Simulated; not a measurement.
The numbers below are computed, except where a source is named.
Question: Db4+, configuration [Rn] 5f14 6d1. Code: a radial shooting solver on a logarithmic mesh with Libxc functionals. Model: Dirac Kohn-Sham, PBE, spin-unpolarised, spherical densities, finite nucleus; open shells fill j = l - 1/2 first; Fermi nuclear charge, rms radius 5.96 fm (estimated from 0.836 A^(1/3) + 0.57 fm).

Spin-orbit splittings of the eigenvalues, e(l+1/2) - e(l-1/2), with zeta = 2 splitting/(2l+1) and mean radii in bohr:

| shell | occ. | splitting (eV) | zeta (eV) | <r> j=l-1/2 | <r> j=l+1/2 |
|---|---|---|---|---|---|
| 2p | 6 | 7571 | 5048 | 0.03592 | 0.04810 |
| 3p | 6 | 1803 | 1202 | 0.1111 | 0.1328 |
| 3d | 10 | 331.9 | 132.8 | 0.1136 | 0.1197 |
| 4p | 6 | ? | ? | 0.2531 | 0.2937 |
| 4d | 10 | 85.91 | 34.36 | 0.2861 | 0.2974 |
| 4f | 14 | 24.53 | 7.009 | 0.2781 | 0.2834 |
| 5p | 6 | 135.1 | 90.08 | 0.5285 | 0.6119 |
| 5d | 10 | 19.69 | 7.875 | 0.6598 | 0.6872 |
| 5f | 14 | 3.357 | 0.9592 | 0.8819 | 0.9065 |
| 6p | 6 | 23.34 | 15.56 | 1.210 | 1.450 |
| 6d | 1 | 1.876 | 0.7506 | 1.912 | 2.002 |

Estimate the 4p splitting.

Answer: 500.1 eV (zeta = 333.4 eV).

Run time: the run behind this needed 0.19 s of wall time on one thread (processor not recorded).
